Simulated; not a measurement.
Ra87+, configuration 1s1.

Calculated with a radial shooting solver on a logarithmic mesh with Libxc functionals: non-relativistic Kohn-Sham, exchange-only PBE, spin-polarised, spherical densities, point nucleus; open shells are filled with parallel spins first (spin-orbit coupling, left out, can overturn this in heavy ions); relativity is left out, which matters for an element this heavy.

Energy parts (eV):
total: -105346.80
kinetic: 105346.80
electron-nucleus: -210709.27
Hartree: 748.14
exchange: -732.48

Orbitals (lengths in bohr, moments of r in powers of bohr; r(90%) holds 90 % of the orbital's charge):
orbital  occ.  eigenvalue (eV)      <r^4>  r(90%)
1s up       1        -104799.6  3.762e-07  0.0303

The highest occupied level is 1s up at -104800 eV. Summed over all electrons, <r^2> = 0.0003877 bohr^2, which gives a Langevin (diamagnetic) susceptibility term of -0.000307 x 10^-6 cm^3/mol. The density falls to 0.001 e/bohr^3 at r = 0.11 bohr. Virial ratio -V/T = 2.00000. The spin density at the nucleus is 217021 e/bohr^3 (1s 217021). The electron density at the nucleus is 2.17e+05 e/bohr^3. Spin moment in Bohr magnetons: 1.

Run time: the calculation behind this took 0.08 s of wall time on one thread (processor not recorded).
